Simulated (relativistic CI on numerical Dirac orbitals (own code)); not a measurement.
Energy levels of Db XCVII

Method of calculation: Dirac-Coulomb-Breit CI, separate exchange-only KLI orbitals for each configuration, model QED, unscaled Slater integrals (own radial code, finite nucleus).

Configuration list (outside the closed core 1s2): 2s2 2p5, 2s 2p6, 2s2 2p4 3s, 2s2 2p4 3p, 2s2 2p4 3d, 2p6 3s, 2p6 3p, 2s 2p5 3s, 2p6 3d, 2s 2p5 3p, 2s2 2p4 4s, 2s 2p5 3d, 2s2 2p4 4p, 2s2 2p4 4d, 2s2 2p4 4f, 2s2 2p3 3s2, 2s2 2p3 3s 3p, 2s2 2p4 5s, 2s2 2p3 3s 3d, 2s2 2p4 5p, 2s2 2p3 3p2, 2s2 2p4 5d, 2s2 2p4 5f, 2s2 2p4 5g, 2s2 2p3 3p 3d, 2s 2p4 3s2, 2s2 2p3 3d2, 2s 2p5 4s, 2s 2p5 4p, 2s 2p5 4d, 2s 2p4 3s 3p, 2s 2p5 4f, 2s 2p4 3s 3d, 2s 2p4 3p2, 2s 2p4 3p 3d, 2s 2p5 5s. Levels of other configurations are missing.

The lowest level is 2s2 2p5 2P°_3/2, with 100 % of that term; Hund's rules for 2s2 2p5 give 2P° with J = 3/2, in agreement.

| No. | Configuration | Term | J | E (Ry) | % | Next component (%) | Lifetime (s) | jj configuration (%) |
| --- | --- | --- | --- | --- | --- | --- | --- | --- |
| 1 | 2s2 2p5 | 2P° | 3/2 | 0.00 | 100 |  |  | 2p3/2^3 (100) |
| 2 | 2s2 2p5 | 2P° | 1/2 | 567.49 | 100 |  | 2.63e-13 | 2p1/2 2p3/2^4 (100) |
| 3 | 2s 2p6 | 2S | 1/2 | 629.94 | 100 |  | 1.16e-15 | 2s (100) |
| 4 | 2s2 2p4 3s | 4P | 5/2 | 1220.17 | 67 | 33 2D | 3.99e-15 | 2p3/2^2 3s (100) |
| 5 | 2s2 2p4 3s | 2P | 3/2 | 1221.58 | 56 | 33 2D | 6.69e-16 | 2p3/2^2 3s (100) |
| 6 | 2s2 2p4 3s | 2S | 1/2 | 1228.56 | 66 | 23 4P | 1.33e-15 | 2p3/2^2 3s (100) |
| 7 | 2s2 2p4 3p | 2D° | 5/2 | 1238.08 | 37 | 26 4D° | 7.34e-14 | 2p3/2^2 3p1/2 (100) |
| 8 | 2s2 2p4 3p | 4P° | 3/2 | 1238.22 | 30 | 26 2P° | 1.62e-13 | 2p3/2^2 3p1/2 (100) |
| 9 | 2s2 2p4 3p | 2P° | 1/2 | 1245.94 | 74 | 19 4D° | 9.10e-14 | 2p3/2^2 3p1/2 (100) |
| 10 | 2s2 2p4 3p | 4D° | 7/2 | 1400.69 | 67 | 33 2F° | 1.41e-14 | 2p3/2^2 3p3/2 (100) |
| 11 | 2s2 2p4 3p | 2D° | 5/2 | 1400.79 | 52 | 39 4P° | 1.42e-14 | 2p3/2^2 3p3/2 (100) |
| 12 | 2s2 2p4 3p | 2P° | 1/2 | 1400.93 | 52 | 37 2S° | 1.43e-14 | 2p3/2^2 3p3/2 (100) |
| 13 | 2s2 2p4 3p | 2P° | 3/2 | 1406.95 | 49 | 28 2D° | 1.16e-14 | 2p3/2^2 3p3/2 (100) |
| 14 | 2s2 2p4 3p | 2P° | 3/2 | 1410.30 | 71 | 11 4D° | 1.42e-14 | 2p3/2^2 3p3/2 (100) |
| 15 | 2s2 2p4 3d | 2F | 7/2 | 1417.24 | 39 | 30 2G | 2.13e-14 | 2p3/2^2 3d3/2 (100) |
| 16 | 2s2 2p4 3d | 4D | 5/2 | 1417.56 | 30 | 29 2F | 1.40e-15 | 2p3/2^2 3d3/2 (100) |
| 17 | 2s2 2p4 3d | 4D | 3/2 | 1417.64 | 31 | 31 2D | 5.14e-15 | 2p3/2^2 3d3/2 (100) |
| 18 | 2s2 2p4 3d | 4P | 1/2 | 1418.12 | 53 | 24 2P | 5.21e-16 | 2p3/2^2 3d3/2 (100) |
| 19 | 2s2 2p4 3d | 2D | 3/2 | 1425.49 | 70 | 17 4F | 3.01e-15 | 2p3/2^2 3d3/2 (100) |
| 20 | 2s2 2p4 3d | 4F | 9/2 | 1449.67 | 67 | 33 2G | 7.71e-13 | 2p3/2^2 3d5/2 (100) |
| 21 | 2s2 2p4 3d | 2F | 7/2 | 1449.75 | 50 | 40 4D | 2.89e-13 | 2p3/2^2 3d5/2 (100) |
| 22 | 2s2 2p4 3d | 2P | 1/2 | 1451.47 | 65 | 21 2S | 3.16e-16 | 2p3/2^2 3d5/2 (100) |
| 23 | 2s2 2p4 3d | 2D | 5/2 | 1454.05 | 53 | 20 4P | 1.29e-16 | 2p3/2^2 3d5/2 (100) |
| 24 | 2s2 2p4 3d | 2P | 3/2 | 1454.14 | 47 | 32 2D | 1.17e-16 | 2p3/2^2 3d5/2 (100) |
| 25 | 2s2 2p4 3d | 2D | 5/2 | 1459.12 | 70 | 10 4D | 2.55e-16 | 2p3/2^2 3d5/2 (100) |
| 26 | 2s2 2p4 3s | 4P | 3/2 | 1790.85 | 88 | 10 2P | 8.86e-15 | 2p1/2 2p3/2^3 3s (100) |
| 27 | 2s2 2p4 3s | 2D | 5/2 | 1791.84 | 67 | 33 4P | 4.11e-15 | 2p1/2 2p3/2^3 3s (100) |
| 28 | 2s2 2p4 3s | 2P | 1/2 | 1792.01 | 67 | 33 4P | 7.93e-16 | 2p1/2 2p3/2^3 3s (100) |
| 29 | 2s2 2p4 3s | 2D | 3/2 | 1792.85 | 65 | 34 2P | 8.89e-16 | 2p1/2 2p3/2^3 3s (100) |
| 30 | 2s2 2p4 3p | 4P° | 1/2 | 1807.66 | 50 | 28 4D° | 1.56e-13 | 2p1/2 2p3/2^3 3p1/2 (100) |
| 31 | 2s2 2p4 3p | 4D° | 3/2 | 1807.94 | 52 | 23 2D° | 1.17e-13 | 2p1/2 2p3/2^3 3p1/2 (100) |
| 32 | 2s2 2p4 3p | 2F° | 5/2 | 1808.49 | 52 | 30 2D° | 1.01e-13 | 2p1/2 2p3/2^3 3p1/2 (100) |
| 33 | 2s2 2p4 3p | 2P° | 3/2 | 1815.64 | 45 | 24 2D° | 5.69e-14 | 2p1/2 2p3/2^3 3p1/2 (99) |
| 34 | 2s2 2p4 4s | 4P | 5/2 | 1821.62 | 67 | 33 2D | 1.74e-15 | 2p3/2^2 4s (100) |
| 35 | 2s2 2p4 4s | 2P | 3/2 | 1822.07 | 56 | 33 2D | 9.24e-16 | 2p3/2^2 4s (100) |
| 36 | 2s2 2p4 4p | 2D° | 5/2 | 1828.79 | 37 | 26 4D° | 1.74e-15 | 2p3/2^2 4p1/2 (100) |
| 37 | 2s2 2p4 4p | 4P° | 3/2 | 1828.84 | 30 | 26 2P° | 1.66e-15 | 2p3/2^2 4p1/2 (100) |
| 38 | 2s2 2p4 4s | 2S | 1/2 | 1829.73 | 66 | 23 4P | 1.29e-15 | 2p3/2^2 4s (100) |
| 39 | 2s2 2p4 4p | 2P° | 1/2 | 1836.74 | 74 | 19 4D° | 1.70e-15 | 2p3/2^2 4p1/2 (100) |
| 40 | 2s 2p5 3s | 4P° | 5/2 | 1844.16 | 100 |  | 2.36e-15 | 2s 2p3/2^3 3s (100) |
| 41 | 2s 2p5 3s | 2P° | 3/2 | 1847.97 | 72 | 28 4P° | 7.08e-16 | 2s 2p3/2^3 3s (99) |
| 42 | 2s 2p5 3s | 2P° | 1/2 | 1856.06 | 88 | 11 4P° | 4.90e-16 | 2s 2p3/2^3 3s (100) |
| 43 | 2s 2p5 3s | 2P° | 3/2 | 1857.63 | 82 | 18 4P° | 1.05e-15 | 2s 2p3/2^3 3s (100) |
| 44 | 2s 2p5 3p | 2D | 5/2 | 1862.38 | 44 | 39 4D | 3.36e-16 | 2s 2p3/2^3 3p1/2 (100) |
| 45 | 2s 2p5 3p | 4P | 3/2 | 1862.74 | 44 | 28 4S | 7.24e-16 | 2s 2p3/2^3 3p1/2 (100) |

Energies count from the lowest computed level; ° marks odd parity; lifetimes are radiative, by E1, M1, E2, M2 decay to levels of this space only. Filled j subshells are mostly left out of the jj labels.

The mean weight of the leading LS term, summed over parents, in these 45 levels is 61 %, and that of the leading jj configuration (from the same eigenvectors) 100 %, so jj coupling describes them better and the LS labels are nominal.

At this charge energies of transitions that change n are usually good to better than 1 %, and those within a shell (Δn = 0) to a few per cent.

LS names give the leading component of a level, which can be under half, so a name can repeat, a term be missing and a line seem to break the LS rules.

Cost: the run behind this took 2.1 s of wall time on one thread (processor not recorded).
